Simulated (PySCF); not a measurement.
Isomers of C4H3F3N2S, one GFN2-xTB conformer each. Single-point energies are computed at PBE0/pcSseg-1 (PySCF, gas phase, no added dispersion term), electronic only.

```json
{"SMILES": "FC(F)(F)Cc1ncsn1", "GFN2-xTB relative energy (kJ/mol)": "0.0"}
{"SMILES": "Nc1nc(C(F)(F)F)cs1", "GFN2-xTB relative energy (kJ/mol)": "12.8"}
```

Conformers: `[F:1][C:2]([F:3])([F:4])[CH2:5][c:6]1[n:7][cH:8][s:9][n:10]1` with C2–C5–C6–N7 -88°.

**Question.** What does PBE0/pcSseg-1 give for the same structures?

**Answer.** 
```csv
SMILES,PBE0/pcSseg-1 E (Eh),PBE0/pcSseg-1 (kJ/mol),GFN2-xTB (kJ/mol),point group
Nc1nc(C(F)(F)F)cs1,-960.67891,0.0,12.8,near Cs
FC(F)(F)Cc1ncsn1,-960.67225,17.5,0.0,C1
```

GFN2-xTB puts FC(F)(F)Cc1ncsn1 lowest instead. As drawn, the lower has an N–H bond, which the higher lacks.

**Question.** Which frontier levels, dipoles and rotational constants go with these structures?

**Answer.** 
```
            SMILES  HOMO (eV, PBE0/pcSseg-1)  LUMO (eV)  dipole (D)       A, B, C (MHz)
Nc1nc(C(F)(F)F)cs1                     -6.69      -0.74        4.81  2384, 740.5, 626.6
  FC(F)(F)Cc1ncsn1                     -8.33      -1.67        3.03  2956, 671.6, 628.3
```

Time and hardware: of two timed runs behind this (PBE0/pcSseg-1 NMR shielding; inputs of 13 atoms), the shorter took 35 s of wall time and the longer 43 s, on one thread of Arm Neoverse V1 (where recorded). Some hosts were shared with other jobs.
